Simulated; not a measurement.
Program: an electronic-structure code. Geometries: PBE0-D4/def2-TZVP. ΔE: electronic, gas phase. CCSD(T)/CBS adds triple-zeta CCSD(T) − MP2 to the extrapolated MP2 energy (def2 sets, frozen cores). This one scheme is used for every species. DFT in def2-TZVPP. Each species was taken in one conformer, which may not be the lowest.

Consider the formal exchange of groups at the Si–C bond: `C[SiH](N)[CH2][AlH2]` + `[AlH3]` → `C[SiH](N)[AlH2]` + `[CH3][AlH2]`.

Problem. Is it downhill or uphill in electronic energy at CCSD(T)/CBS, and by how much? (Estimate.)

Solution. Computed: Uphill: ΔE = +6.4 kcal/mol.

Problem. What do these levels give: PBE-D4, PBE0-D4, ωB97X-V, ωB97M-V, B2PLYP, r2SCAN, HF/def2-TZVPP, SCS-MP2/def2-TZVPP, CCSD/def2-TZVPP, HF/CBS(def2), MP2/CBS(def2), CCSD/CBS(def2)? (Estimate.)

Solution. The program gave: PBE-D4 3.0, PBE0-D4 4.2, ωB97X-V 6.0, ωB97M-V 7.8, B2PLYP 5.2, r2SCAN 5.3, HF/def2-TZVPP 5.9, SCS-MP2/def2-TZVPP 7.5, CCSD/def2-TZVPP 6.1, HF/CBS(def2) 6.1, MP2/CBS(def2) 8.3, CCSD/CBS(def2) 6.2 kcal/mol.

Largest T1 diagnostic among the species: 0.011.

From PBE to PBE0 (25 % exact exchange), in def2-TZVPP and without D4, ΔE moves by +1.4 kcal/mol. The D4 term adds +2.3 kcal/mol with B3LYP and +1.3 kcal/mol with PBE0; it sums over pairs of atoms, weighted by their polarisabilities, and B3LYP, whose exchange is more repulsive, gets the larger term.

B3LYP here is the variant with VWN-RPA as its local correlation; programs differ in this.

Wall-clock times of runs on species here (4 to 15 atoms): PBE-D4/def2-TZVPP single point (4 runs), 0.4 to 3.6 s each; B97M-V/def2-TZVPP single point (3 runs), 1 to 13 s each; PBE0-D4/def2-TZVP vibrational analysis (3 runs), 6 s to 5 min each; CCSD(T)/def2-TZVPP single point (4 runs), 0.85 s to 19 min each. They ran on 2 to 4 threads of Arm Neoverse V1 or Arm Neoverse V2 (where recorded). Some hosts were shared, so the times are rough. The program was a development build.
